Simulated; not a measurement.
An input meant for Cu5O4⁺ (charge 1, singlet; atoms displaced at random, 0.15 Å in each coordinate).

```yaml
crystal:
  periodic: [false, false, false]
  atoms:
    - {symbol: Cu, position_ang: [-0.868067, 0.078957, 2.064285]}
    - {symbol: Cu, position_ang: [-1.656745, -1.453780, -0.715517]}
    - {symbol: Cu, position_ang: [-0.438414, 0.797809, -0.390131]}
    - {symbol: Cu, position_ang: [1.465648, 0.922093, 0.719136]}
    - {symbol: Cu, position_ang: [1.323244, 0.031998, -1.644226]}
    - {symbol: O, position_ang: [2.230777, 0.471298, -0.803526]}
    - {symbol: D, position_ang: [-0.671985, -0.281532, -1.959859]}
    - {symbol: O, position_ang: [0.319855, 1.303493, 1.657288]}
    - {symbol: O, position_ang: [-1.606294, -1.638062, 0.824478]}
basis:
  gaussian: {orbitals: def2-mTZVP}
total_charge: 1
hamiltonian: {xc: {name: PBEsol}, pseudopotentials: {relativity: scalar}}
output: {forces: true}
```

```sh
$ dft run in.yaml --threads 4 --pin off --events-out ev --progress --plain --max-ram 4787MiB
```

Question: Predict how the program answers.

Answer: The program refused the input. An element symbol is wrong.
```
Error: YAML parse error: error: line 10 column 16: `D` is not an element symbol (H … Og, case-exact)
 8 |     - {symbol: Cu, position_ang: [1.323244, 0.031998, -1.644226]}
 9 |     - {symbol: O, position_ang: [2.230777, 0.471298, -0.803526]}
10 |     - {symbol: D, position_ang: [-0.671985, -0.281532, -1.959859]}
11 |     - {symbol: O, position_ang: [0.319855, 1.303493, 1.657288]}
12 |     - {symbol: O, position_ang: [-1.606294, -1.638062, 0.824478]}
```

The run behind this (9 atoms in its input) lasted 0.05 s of wall time on 4 threads of Intel Xeon at 2.5 GHz. The host was shared, so the time is rough. The program was a development build.
